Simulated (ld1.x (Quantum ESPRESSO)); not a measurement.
## Pseudopotential generation for At: TM, PBE, fully relativistic.

ld1.x (Quantum ESPRESSO) 7.5 was run on this input:

```
&input
   title='At', zed=85., rel=2, dft='PBE', iswitch=3,
   config='[Xe] 4f14 5d10 6s2 6p5', rel_dist='average',
   nld=5, rlderiv=2.35, eminld=-5.0, emaxld=5.0, deld=0.02
 /
 &inputp
   pseudotype=2, tm=.true., lloc=-1, rcloc=1.60,
   nlcc=.true., rcore=1.50,
   file_pseudopw='At.UPF', file_wfcaegen='ae.wfc', file_wfcncgen='nc.wfc', file_beta='beta', file_chi='chi'
 /
3
6S  1  0   2.00   0.00  1.45  1.45  0.0
6P  2  1   5.00   0.00  2.15  2.15  0.0
5D  3  2  10.00   0.00  1.85  1.85  0.0
 &test
   configts(1)='5d10 6s2 6p5'
 /
```

Command:

```bash
ld1.x < At.in > At.out
```

The program printed (shortened: banner, matrices, multipoles, cross overlaps and the repeated all-electron block are left out):

```
Program LD1 v.7.5
     --------------------------- All-electron run ----------------------------

     At
     dirac relativistic calculation

     atomic number is 85.00
     dft =PBE   lsd =0 sic =0 latt =0  beta=0.20 tr2=1.0E-14
     Exchange-correlation= PBE
                           (   1   4   3   4   0   0   0)
     mesh =1285 r(mesh) = 100.21809 a.u. xmin = -7.00 dx = 0.01250
     1 Ry =  13.60569312 eV, c = 137.03599908

     n l j   nl                  e(Ry)          e(Ha)          e(eV)
     Spin orbit split results
     1 0 0.5 1S 1( 2.00)     -7038.1034     -3519.0517    -95758.2750
     2 0 0.5 2S 1( 2.00)     -1274.6628      -637.3314    -17342.6703
     2 1 0.5 2P 1( 2.00)     -1225.5337      -612.7669    -16674.2355
     2 1 1.5 2P 1( 4.00)     -1034.3808      -517.1904    -14073.4684
     3 0 0.5 3S 1( 2.00)      -310.9351      -155.4675     -4230.4875
     3 1 0.5 3P 1( 2.00)      -288.7437      -144.3719     -3928.5583
     3 1 1.5 3P 1( 4.00)      -245.6500      -122.8250     -3342.2387
     4 0 0.5 4S 1( 2.00)       -73.2166       -36.6083      -996.1629
     4 1 0.5 4P 1( 2.00)       -63.4893       -31.7446      -863.8158
     4 1 1.5 4P 1( 4.00)       -52.7279       -26.3640      -717.4001
     3 2 1.5 3D 1( 4.00)      -209.6442      -104.8221     -2852.3544
     3 2 2.5 3D 1( 6.00)      -200.5862      -100.2931     -2729.1142
     5 0 0.5 5S 1( 2.00)       -13.6499        -6.8250      -185.7164
     5 1 0.5 5P 1( 2.00)       -10.1793        -5.0896      -138.4961
     5 1 1.5 5P 1( 4.00)        -7.9885        -3.9942      -108.6890
     4 2 1.5 4D 1( 4.00)       -36.9975       -18.4987      -503.3762
     4 2 2.5 4D 1( 6.00)       -34.9916       -17.4958      -476.0847
     4 3 2.5 4F 1( 6.00)       -14.4955        -7.2477      -197.2212
     4 3 3.5 4F 1( 8.00)       -14.0183        -7.0091      -190.7280
     5 2 1.5 5D 1( 4.00)        -3.0649        -1.5324       -41.6999
     5 2 2.5 5D 1( 6.00)        -2.7774        -1.3887       -37.7883
     6 0 0.5 6S 1( 2.00)        -1.4139        -0.7069       -19.2366
     6 1 0.5 6P 1( 1.67)        -0.6506        -0.3253        -8.8525
     6 1 1.5 6P 1( 3.33)        -0.4329        -0.2165        -5.8903
     Averaged results
     1 0     1S 1( 2.00)     -7038.1034     -3519.0517    -95758.2750
     2 0     2S 1( 2.00)     -1274.6628      -637.3314    -17342.6703
     2 1     2P 1( 6.00)     -1098.0985      -549.0492    -14940.3908
     3 0     3S 1( 2.00)      -310.9351      -155.4675     -4230.4875
     3 1     3P 1( 6.00)      -260.0146      -130.0073     -3537.6785
     4 0     4S 1( 2.00)       -73.2166       -36.6083      -996.1629
     4 1     4P 1( 6.00)       -56.3151       -28.1575      -766.2053
     3 2     3D 1(10.00)      -204.2094      -102.1047     -2778.4103
     5 0     5S 1( 2.00)       -13.6499        -6.8250      -185.7164
     5 1     5P 1( 6.00)        -8.7188        -4.3594      -118.6247
     4 2     4D 1(10.00)       -35.7939       -17.8970      -487.0013
     4 3     4F 1(14.00)       -14.2228        -7.1114      -193.5108
     5 2     5D 1(10.00)        -2.8924        -1.4462       -39.3529
     6 0     6S 1( 2.00)        -1.4139        -0.7069       -19.2366
     6 1     6P 1( 5.00)        -0.5055        -0.2528        -6.8777

     final scf error:  2.1E-15 reached in  29 iterations

     Etot =  -45855.292229 Ry,  -22927.646115 Ha, -623893.034136 eV

     Ekin =   54163.800661 Ry,   27081.900331 Ha,  736936.050169 eV
     Encl = -116706.351110 Ry,  -58353.175555 Ha,-1587870.798709 eV
     Eh   =   17518.687489 Ry,    8759.343745 Ha,  238353.885895 eV
     Exc  =    -831.429269 Ry,    -415.714635 Ha,  -11312.171491 eV

     normalization and overlap integrals

     s(1S/1S) =  1.000000  <r> =   0.0153  <r2> =    0.0003  r(max) =   0.0093
     s(2S/2S) =  1.000000  <r> =   0.0636  <r2> =    0.0049  r(max) =   0.0541
     s(2P/2P) =  1.000000  <r> =   0.0520  <r2> =    0.0034  r(max) =   0.0400
     s(2P/2P) =  1.000000  <r> =   0.0613  <r2> =    0.0046  r(max) =   0.0477
     s(3S/3S) =  1.000000  <r> =   0.1652  <r2> =    0.0314  r(max) =   0.1526
     s(3P/3P) =  1.000000  <r> =   0.1559  <r2> =    0.0284  r(max) =   0.1433
     s(3P/3P) =  1.000000  <r> =   0.1728  <r2> =    0.0347  r(max) =   0.1584
     s(4S/4S) =  1.000000  <r> =   0.3630  <r2> =    0.1489  r(max) =   0.3438
     s(4P/4P) =  1.000000  <r> =   0.3632  <r2> =    0.1503  r(max) =   0.3395
     s(4P/4P) =  1.000000  <r> =   0.3983  <r2> =    0.1803  r(max) =   0.3753
     s(3D/3D) =  1.000000  <r> =   0.1498  <r2> =    0.0263  r(max) =   0.1234
     s(3D/3D) =  1.000000  <r> =   0.1549  <r2> =    0.0280  r(max) =   0.1281
     s(5S/5S) =  1.000000  <r> =   0.7893  <r2> =    0.6974  r(max) =   0.7370
     s(5P/5P) =  1.000000  <r> =   0.8349  <r2> =    0.7844  r(max) =   0.7652
     s(5P/5P) =  1.000000  <r> =   0.9206  <r2> =    0.9539  r(max) =   0.8456
     s(4D/4D) =  1.000000  <r> =   0.4000  <r2> =    0.1847  r(max) =   0.3614
     s(4D/4D) =  1.000000  <r> =   0.4110  <r2> =    0.1948  r(max) =   0.3706
     s(4F/4F) =  1.000000  <r> =   0.4149  <r2> =    0.2044  r(max) =   0.3270
     s(4F/4F) =  1.000000  <r> =   0.4208  <r2> =    0.2102  r(max) =   0.3312
     s(5D/5D) =  1.000000  <r> =   1.1027  <r2> =    1.3963  r(max) =   0.9463
     s(5D/5D) =  1.000000  <r> =   1.1400  <r2> =    1.4939  r(max) =   0.9825
     s(6S/6S) =  1.000000  <r> =   1.9579  <r2> =    4.3236  r(max) =   1.7243
     s(6P/6P) =  1.000000  <r> =   2.3752  <r2> =    6.4682  r(max) =   1.9785
     s(6P/6P) =  1.000000  <r> =   2.7580  <r2> =    8.7754  r(max) =   2.2702

     ------------------------ End of All-electron run ------------------------

     --------------------- Generating NC pseudopotential ---------------------

      Generating local potential from pseudized AE potential:
      Matching radius rcloc =   1.6000

      Local pseudo, rcloc= 1.620 Estimated cut-off energy=     9.61 Ry

      Computing core charge for nlcc:

       r > 1.50 : true rho core
       r < 1.50 : rho core = a sin(br)/r    a=   2.37  b=   1.86

      Integrated core pseudo-charge :   2.26

     Fully relativistic calculation: |psi|^2

     Wfc 6S LC norm =  0.99985023 SC norm =  0.00014685 missing  0.00000291

     Wfc 6P LC norm =  0.99990071 SC norm =  0.00009884 missing  0.00000044

     Wfc 6P LC norm =  0.99992765 SC norm =  0.00006586 missing  0.00000649

     Wfc 5D LC norm =  0.99955902 SC norm =  0.00044094 missing  0.00000005

     Wfc 5D LC norm =  0.99958498 SC norm =  0.00041459 missing  0.00000043

      Wfc   6S  rcut= 1.466  Using Troullier-Martins method

      Wfc   6P  rcut= 2.133  Using Troullier-Martins method

      Wfc   6P  rcut= 2.133  Using Troullier-Martins method

      Wfc   5D  rcut= 1.836  Using Troullier-Martins method

      Wfc   5D  rcut= 1.836  Using Troullier-Martins method

     ------------------- End of pseudopotential generation -------------------

     Computing logarithmic derivative in   2.34226
     Computing logarithmic derivative in   2.34226
     Computing the partial wave expansion
     R is outside the sphere for l=    0 j= 0.50
     R is outside the sphere for l=    1 j= 0.50
     R is outside the sphere for l=    1 j= 1.50
     R is outside the sphere for l=    2 j= 1.50
     R is outside the sphere for l=    2 j= 2.50

     ---------------------- Testing the pseudopotential ----------------------

     At
     dirac relativistic calculation

     atomic number is 85.00   valence charge is 17.00
     dft =PBE   lsd =0 sic =0 latt =0  beta=0.20 tr2=1.0E-14
     mesh =1285 r(mesh) = 100.21809 xmin = -7.00 dx = 0.01250

     n l  j  nl             e AE (Ry)       e PS (Ry)    De AE-PS (Ry)
     3 2 1.5 5D   1( 4.00)       -3.06488       -3.06489        0.00000
     3 2 2.5 5D   1( 6.00)       -2.77739       -2.77739        0.00001
     1 0 0.5 6S   1( 2.00)       -1.41387       -1.41386       -0.00000
     2 1 0.5 6P   1( 1.67)       -0.65065       -0.65065       -0.00000
     2 1 1.5 6P   1( 3.33)       -0.43293       -0.43293        0.00000

     eps = 4.6E-15  iter = 12

     Etot =  -45855.292229 Ry,  -22927.646115 Ha, -623893.034136 eV
     Etotps =  -193.333643 Ry,     -96.666821 Ha,   -2630.438213 eV

     Ekin =      95.909707 Ry,      47.954854 Ha,    1304.918043 eV
     Encl =    -417.307283 Ry,    -208.653641 Ha,   -5677.754826 eV
     Ehrt =     161.689648 Ry,      80.844824 Ha,    2199.899726 eV
     Ecxc =     -23.539878 Ry,     -11.769939 Ha,    -320.276353 eV
     (Ecc =      -2.080885 Ry,      -1.040442 Ha,     -28.311881 eV)
     Epseu=     -10.085837 Ry,      -5.042918 Ha,    -137.224803 eV

     ---------------------- End of pseudopotential test ----------------------
```

Note: ghost states, extra bound levels that the all-electron valence spectrum of the same l lacks: s at -81.7 eV, p3/2 at -13.9 eV. A true bound ghost makes a file unfit for plane-wave use.

Generation and configuration tests took about 2.3 s on one core of a shared server CPU.

Transferability test of the new file with ld1.x, input:

```
&input
   title='At', zed=85., rel=2, dft='PBE', iswitch=2,
   config='[Xe] 4f14 5d10 6s2 6p5', rel_dist='average'
 /
 &test
   file_pseudo='At.UPF', nconf=8,
   configts(1)='5d10 6s2 6p5',
   configts(2)='5d10 6s2 6p4',
   configts(3)='5d10 6s2 6p3',
   configts(4)='5d10 6s2 6p2',
   configts(5)='5d9 6s2 6p5',
   configts(6)='5d10 6s1 6p6',
   configts(7)='5d10 6s2 6p1',
   configts(8)='5d10 6s2 6p5.3'
 /
```

```bash
ld1.x < At.test.in > At.test.out
```

Pseudopotential blocks of its output, shortened (energy terms left out; the distinct warnings before each block abridged to one line each):

```
     ---------------------- Testing the pseudopotential ----------------------

     n l  j  nl             e AE (Ry)       e PS (Ry)    De AE-PS (Ry)
     3 2 1.5 5D   1( 4.00)       -3.06488       -3.06489        0.00000
     3 2 2.5 5D   1( 6.00)       -2.77739       -2.77739        0.00001
     1 0 0.5 6S   1( 2.00)       -1.41387       -1.41386       -0.00000
     2 1 0.5 6P   1( 1.67)       -0.65065       -0.65065       -0.00000
     2 1 1.5 6P   1( 3.33)       -0.43293       -0.43293        0.00000

     eps = 2.9E-15  iter = 14

     Etot =  -45855.292229 Ry,  -22927.646115 Ha, -623893.034136 eV
     Etotps =  -193.333640 Ry,     -96.666820 Ha,   -2630.438175 eV

     ---------------------- End of pseudopotential test ----------------------

          Warning: n=2, l=1 expected 0 nodes, found 1
     ---------------------- Testing the pseudopotential ----------------------

     n l  j  nl             e AE (Ry)       e PS (Ry)    De AE-PS (Ry)
     3 2 1.5 5D   1( 4.00)       -3.72538       -3.72701        0.00162
     3 2 2.5 5D   1( 6.00)       -3.43718       -3.43888        0.00170
     1 0 0.5 6S   1( 2.00)       -2.03790       -2.03957        0.00166
     2 1 0.5 6P   1( 1.33)       -1.24349       -1.24499        0.00150
     2 1 1.5 6P   1( 2.67)       -0.99662       -0.99740        0.00078

     eps = 7.3E-15  iter = 14

     Etot =  -45854.505951 Ry,  -22927.252975 Ha, -623882.336273 eV
     Etotps =  -192.546805 Ry,     -96.273402 Ha,   -2619.732740 eV
     dEtot_ae =       0.786278 Ry
     dEtot_ps =       0.786835 Ry,   Delta E=      -0.000557 Ry

     ---------------------- End of pseudopotential test ----------------------

          BEWARE! Errors in PS-KS equations
     Warning: n=1, l=0 expected 0 nodes, found 1
     Warning: n=3, l=2 expected 0 nodes, found 1
     ---------------------- Testing the pseudopotential ----------------------

     n l  j  nl             e AE (Ry)       e PS (Ry)    De AE-PS (Ry)
     3 2 1.5 5D   1( 4.00)       -4.46878       -6.06001        1.59123  !
     3 2 2.5 5D   1( 6.00)       -4.17936       -5.76939        1.59003  !
     1 0 0.5 6S   1( 2.00)       -2.72775       -4.20885        1.48110  !
     2 1 0.5 6P   1( 1.00)       -1.89823       -3.31673        1.41850  !
     2 1 1.5 6P   1( 2.00)       -1.62058       -1.76528        0.14470  !

     eps = 1.2E-15  iter = 41

     Etot =  -45853.114288 Ry,  -22926.557144 Ha, -623863.401732 eV
     Etotps =  -190.119247 Ry,     -95.059623 Ha,   -2586.704129 eV
     dEtot_ae =       2.177941 Ry
     dEtot_ps =       3.214393 Ry,   Delta E=      -1.036452 Ry

     ---------------------- End of pseudopotential test ----------------------

          BEWARE! Errors in PS-KS equations
     ---------------------- Testing the pseudopotential ----------------------

     n l  j  nl             e AE (Ry)       e PS (Ry)    De AE-PS (Ry)
     3 2 1.5 5D   1( 4.00)       -5.27830       -6.37281        1.09451  !
     3 2 2.5 5D   1( 6.00)       -4.98712       -6.08125        1.09413  !
     1 0 0.5 6S   1( 2.00)       -3.46742       -4.48640        1.01898  !
     2 1 0.5 6P   1( 0.67)       -2.60053       -3.58285        0.98232  !
     2 1 1.5 6P   1( 1.33)       -2.29075       -2.29075        0.00000

     eps = 8.1E-15  iter = 20

     Etot =  -45851.064193 Ry,  -22925.532097 Ha, -623835.508774 eV
     Etotps =  -188.493257 Ry,     -94.246629 Ha,   -2564.581415 eV
     dEtot_ae =       4.228036 Ry
     dEtot_ps =       4.840383 Ry,   Delta E=      -0.612346 Ry

     ---------------------- End of pseudopotential test ----------------------

          BEWARE! Errors in PS-KS equations
     ---------------------- Testing the pseudopotential ----------------------

     n l  j  nl             e AE (Ry)       e PS (Ry)    De AE-PS (Ry)
     3 2 1.5 5D   1( 3.60)       -4.08488       -5.89533        1.81045  !
     3 2 2.5 5D   1( 5.40)       -3.78575       -5.59476        1.80901  !
     1 0 0.5 6S   1( 2.00)       -2.19530       -3.53182        1.33653  !
     2 1 0.5 6P   1( 1.67)       -1.35831       -1.77935        0.42103  !
     2 1 1.5 6P   1( 3.33)       -1.08340       -1.08340        0.00000

     eps = 1.0E-15  iter = 17

     Etot =  -45851.903854 Ry,  -22925.951927 Ha, -623846.932947 eV
     Etotps =   -67.156338 Ry,     -33.578169 Ha,    -913.708523 eV
     dEtot_ae =       3.388375 Ry
     dEtot_ps =     126.177302 Ry,   Delta E=    -122.788927 Ry

     ---------------------- End of pseudopotential test ----------------------

          ---------------------- Testing the pseudopotential ----------------------

     n l  j  nl             e AE (Ry)       e PS (Ry)    De AE-PS (Ry)
     3 2 1.5 5D   1( 4.00)       -3.17622       -3.18868        0.01246  !
     3 2 2.5 5D   1( 6.00)       -2.88714       -2.89896        0.01182  !
     1 0 0.5 6S   1( 1.00)       -1.48160       -1.48450        0.00290
     2 1 0.5 6P   1( 2.00)       -0.70362       -0.70524        0.00161
     2 1 1.5 6P   1( 4.00)       -0.47500       -0.47533        0.00033

     eps = 6.7E-16  iter = 21

     Etot =  -45854.372736 Ry,  -22927.186368 Ha, -623880.523800 eV
     Etotps =  -192.413060 Ry,     -96.206530 Ha,   -2617.913052 eV
     dEtot_ae =       0.919493 Ry
     dEtot_ps =       0.920580 Ry,   Delta E=      -0.001087 Ry

     ---------------------- End of pseudopotential test ----------------------

          BEWARE! Errors in PS-KS equations
     ---------------------- Testing the pseudopotential ----------------------

     n l  j  nl             e AE (Ry)       e PS (Ry)    De AE-PS (Ry)
     3 2 1.5 5D   1( 4.00)       -6.14381       -6.69442        0.55061  !
     3 2 2.5 5D   1( 6.00)       -5.85028       -6.40172        0.55144  !
     1 0 0.5 6S   1( 2.00)       -4.24732       -4.76924        0.52192  !
     2 1 0.5 6P   1( 0.33)       -3.34173       -3.85516        0.51343  !
     2 1 1.5 6P   1( 0.67)       -2.99874       -2.99874        0.00000

     eps = 7.3E-15  iter = 14

     Etot =  -45848.313585 Ry,  -22924.156792 Ha, -623798.084844 eV
     Etotps =  -186.198611 Ry,     -93.099305 Ha,   -2533.361156 eV
     dEtot_ae =       6.978644 Ry
     dEtot_ps =       7.135029 Ry,   Delta E=      -0.156385 Ry

     ---------------------- End of pseudopotential test ----------------------

          ---------------------- Testing the pseudopotential ----------------------

     n l  j  nl             e AE (Ry)       e PS (Ry)    De AE-PS (Ry)
     3 2 1.5 5D   1( 4.00)       -2.88729       -2.88599       -0.00130
     3 2 2.5 5D   1( 6.00)       -2.59991       -2.59865       -0.00126
     1 0 0.5 6S   1( 2.00)       -1.24372       -1.24311       -0.00061
     2 1 0.5 6P   1( 1.77)       -0.48862       -0.48823       -0.00039
     2 1 1.5 6P   1( 3.53)       -0.27921       -0.27894       -0.00027

     eps = 2.4E-15  iter = 15

     Etot =  -45855.420190 Ry,  -22927.710095 Ha, -623894.775135 eV
     Etotps =  -193.461559 Ry,     -96.730780 Ha,   -2632.178604 eV
     dEtot_ae =      -0.127961 Ry
     dEtot_ps =      -0.127919 Ry,   Delta E=      -0.000042 Ry

     ---------------------- End of pseudopotential test ----------------------
```
